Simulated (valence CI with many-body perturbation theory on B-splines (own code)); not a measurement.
Run record, No LXXXVII

Computed by valence CI with perturbative core correlation (CI+MBPT): six valence electrons over a frozen Dirac-Fock core [Ne], a basis of 9 s, 9 p, 8 d, 6 f, 3 g, 1 h functions for each j, with the one-electron correlation potential Σ1 (screened to all orders), the two-electron term Σ2, the three-electron term Σ3, Breit, model QED; selected single and double excitations, second order for the rest, scaled by the run's own slope (own B-spline code, finite nucleus).

Command, and the settings that its task file holds:

```sh
python run_cv.py task.json out
```

```
atom No  Z=102  mass_number=259  rms_radius_fm=5.8989
core [Ne]
valence 3s2 3p4
avg = 1
basis = M
breit = 1
cap = 60000
capref = 1200
cscale = 1
de = 0.0
dress = 0
eps = 2e-08
extrap = 1
h = 0.27
hh = 1
l2 = 3
lcore = 6
maxit = 60
n2 = 5
natural = 1
nlev = 35
nno = [5, 5, 5, 4, 2, 1]
nroot = 26
nsp = [4, 4, 3, 2, 1, 0]
pt2 = 1
qed = 1
rpa = 1
s1 = 1
s2 = 1
s3 = 1
screen = 1
tol = 2e-05
whole = 1
```

It took 6.2 min on 1 thread of Intel(R) Xeon(R) Processor @ 2.30GHz, on a shared host.

Log. The first blocks belong to the next ion, which gives the ionisation energy. Fields: 2J, parity (1 odd), roots, reference size, generating configurations, candidates as configurations/state functions, variational space P, stored matrix elements, Davidson steps; e2 is the range of second-order energies in hartree. The first line gives the box (bohr), its intervals, the orbitals and the steps of their self-consistent field. Window is the range of levels sought, series limit the energy at which the first omitted orbital would enter, core excitation an estimate of the first excitation out of the core, left out the lowest levels not solved, and shifts from estimates the range by which levels moved from their first estimate, all in cm⁻¹.

```
rmax 1.3 intervals 53 orbitals 63 references ['3s2 3p4', '3s2 3p3 3d', '3s 3p5', '3s2 3p2 3d2', '3s 3p4 3d'] scf 3 t 0.7
2J=3 par=1 roots 2 ref 33 generators 2 cand 6159/25898 P 1631/5996 nnz 5.1e+06 it 5
2J=3 par=1 roots 2 ref 33 generators 9 cand 19750/199748 P 3913/17350 nnz 3.7e+07 it 5
   second order: generators 12 cand 20947/210014 e2 -0.00011 -0.00006
reference levels 606, estimated 180, window 19504985 1/cm; series limit 78715082, core excitation 125492602
2J=4 par=0 roots 10 ref 47 generators 11 cand 34566/597246 P 2099/11999 nnz 1e+07 it 10
2J=4 par=0 roots 10 ref 47 generators 19 cand 41052/830679 P 7342/59995 nnz 1.8e+08 it 10
   second order: generators 31 cand 52229/1279972 e2 -0.00630 -0.00165
2J=0 par=0 roots 5 ref 18 generators 7 cand 25307/123664 P 4699/11998 nnz 7.5e+06 it 5
2J=0 par=0 roots 5 ref 18 generators 18 cand 35677/200429 P 12885/42745 nnz 8.1e+07 it 6
   second order: generators 27 cand 35929/261058 e2 -0.00020 -0.00003
2J=4 par=1 roots 10 ref 102 generators 11 cand 38047/721789 P 1800/11990 nnz 1.3e+07 it 7
2J=4 par=1 roots 10 ref 102 generators 18 cand 43940/950436 P 5961/55128 nnz 1.7e+08 it 8
   second order: generators 27 cand 49066/1199431 e2 -0.01076 -0.00343
2J=6 par=1 roots 8 ref 95 generators 8 cand 29405/594947 P 1806/11970 nnz 1.3e+07 it 8
2J=6 par=1 roots 8 ref 95 generators 15 cand 39574/977491 P 5663/54197 nnz 1.8e+08 it 7
   second order: generators 24 cand 43345/1059091 e2 -0.00962 -0.00378
2J=2 par=1 roots 9 ref 81 generators 9 cand 31033/379263 P 2240/11979 nnz 1.1e+07 it 8
2J=2 par=1 roots 9 ref 81 generators 20 cand 43272/655484 P 7935/59184 nnz 1.8e+08 it 9
   second order: generators 28 cand 46912/806180 e2 -0.00538 -0.00153
2J=0 par=1 roots 4 ref 31 generators 7 cand 25627/133688 P 4032/11989 nnz 9e+06 it 5
2J=0 par=1 roots 4 ref 31 generators 12 cand 32214/188114 P 12031/46078 nnz 1e+08 it 5
   second order: generators 21 cand 30815/190848 e2 -0.00018 -0.00004
2J=8 par=1 roots 5 ref 68 generators 6 cand 26817/549884 P 1893/11962 nnz 1.2e+07 it 5
2J=8 par=1 roots 5 ref 68 generators 12 cand 36065/873840 P 5886/56163 nnz 1.9e+08 it 5
   second order: generators 18 cand 40521/1005814 e2 -0.00530 -0.00276
2J=6 par=0 roots 5 ref 35 generators 5 cand 24845/521263 P 1580/11987 nnz 1.3e+07 it 5
2J=6 par=0 roots 5 ref 35 generators 9 cand 33499/808812 P 5170/54786 nnz 2.1e+08 it 6
   second order: generators 18 cand 43857/1053240 e2 -0.00450 -0.00313
2J=8 par=0 roots 5 ref 26 generators 7 cand 28645/610380 P 2135/11994 nnz 1.1e+07 it 5
2J=8 par=0 roots 5 ref 26 generators 12 cand 35765/896421 P 6676/59944 nnz 1.9e+08 it 5
   second order: generators 24 cand 45812/1350292 e2 -0.00857 -0.00251
2J=2 par=0 roots 7 ref 32 generators 8 cand 32774/411969 P 2007/11997 nnz 1.1e+07 it 10
2J=2 par=0 roots 7 ref 32 generators 15 cand 40220/572951 P 7464/58883 nnz 2.1e+08 it 8
   second order: generators 22 cand 41682/630334 e2 -0.00211 -0.00097
2J=10 par=1 roots 2 ref 38 generators 4 cand 23352/481639 P 1629/11999 nnz 1.4e+07 it 5
2J=10 par=1 roots 2 ref 38 generators 8 cand 30293/683954 P 4468/52015 nnz 2.1e+08 it 6
   second order: generators 12 cand 35710/815289 e2 -0.00541 -0.00245
left out: unestimated 25146432, estimated 20736345, shifts from estimates -245 to 109
operators 0.8
```

The Davidson iterations converged.

The last digits are not significant, and no measured levels were compared; by estimate large intervals hold to a few tenths of a per cent, small ones and those within an open d or f shell to about a per cent. Among the levels kept, up to 1400 cm⁻¹ of a level comes from second order outside the variational space, and about a tenth of that is noise between levels of different J, which matters for small intervals.

| Property | Result |
| --- | --- |
| Valence energy | -3211.245 hartree |
| Ionisation energy | 12799 eV (NIST: 12800 ± 240 eV (theoretical)) |
| Reference configurations for the orbitals | 3s2 3p4, 3s2 3p3 3d, 3s 3p5, 3s2 3p2 3d2, 3s 3p4 3d |
| Radial orbitals | 63 |
| Box radius | 1.317 bohr |
| Largest variational space | 59995 |
| Lowest levels | (3s^2 3p1/2^2 3p3/2^2) J=2 0.0, (3s^2 3p1/2^2 3p3/2^2) J=0 30.3, (3s^2 3p1/2^2 3p3/2 3d3/2) J=2 358.0, (3s^2 3p1/2^2 3p3/2 3d3/2) J=3 371.3, (3s^2 3p1/2^2 3p3/2 3d3/2) J=1 372.0, (3s^2 3p1/2^2 3p3/2 3d3/2) J=0 372.6, (3s^2 3p1/2^2 3p3/2 3d5/2) J=4 714.8, (3s^2 3p1/2^2 3p3/2 3d5/2) J=2 729.0, (3s^2 3p1/2^2 3d3/2^2) J=2 731.8, (3s^2 3p1/2^2 3p3/2 3d5/2) J=3 754.4, (3s^2 3p1/2^2 3d3/2^2) J=0 771.5, (3s^2 3p1/2^2 3p3/2 3d5/2) J=1 772.8, (3s^2 3p1/2^2 3d3/2 3d5/2) J=3 1097.7, (3s^2 3p1/2^2 3d3/2 3d5/2) J=2 1114.0 eV |

Levels are named by their leading jj configuration (3d3/2^4 stands for four electrons in 3d with j = 3/2), which in mixed levels can hold well under half, so a name can repeat and another be missing.
